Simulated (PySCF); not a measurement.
Al2(mu-OH)2(Br)4 (Al2Br4H2O2), SMILES [OH][Al]([Br])[Br].[OH][Al]([Br])[Br] (of the two monomers; the molecule is their bridged dimer), neutral, multiplicity 1.

Coordinates come from a B3LYP-D3(BJ)/def2-SVP optimisation. The geometry has at least one imaginary mode, so it is a saddle point at that level. The isomer is the one that the SMILES or the coordinates give; other isomers of the formula were not compared. Other conformers were not sampled.

Computed with B3LYP-D3(BJ)/def2-SVP (PySCF 2.14.0).

Frequencies are harmonic and unscaled.

Computed harmonic wavenumbers and intensities:
```csv
mode,ν (cm⁻¹),IR (km/mol),moving atoms (share of kinetic energy)
1,122i,0.0,"H 88 %, O 10 %"
2,20,0.1,Br 90 %
3,32,0.0,Br 100 %
4,66,0.0,Br 100 %
5,91,0.0,"Br 87 %, Al 13 %"
6,102,7.6,"Br 75 %, Al 16 %, O 9 %"
7,114,14.7,"Al 43 %, O 34 %, Br 22 %"
8,174,0.0,"Al 69 %, O 18 %"
9,193,0.0,Br 94 %
10,233,60.2,"H 66 %, O 26 %, Br 8 %"
11,244,0.0,"O 87 %, H 11 %"
12,283,126.5,"O 54 %, H 33 %, Br 12 %"
13,309,30.2,"Br 46 %, Al 27 %, O 25 %"
14,490,0.0,"Al 83 %, Br 17 %"
15,495,0.0,"Al 63 %, O 29 %"
16,524,0.0,"O 66 %, Al 26 %, H 9 %"
17,527,424.7,"Al 83 %, Br 12 %"
18,617,286.7,"Al 41 %, O 40 %, H 19 %"
19,630,89.3,"O 53 %, Al 44 %"
20,691,0.0,"O 64 %, Al 31 %"
21,865,0.0,"H 85 %, O 15 %"
22,903,553.6,"H 79 %, O 19 %"
23,3903,0.0,H 94 %
24,3903,409.1,H 94 %
```
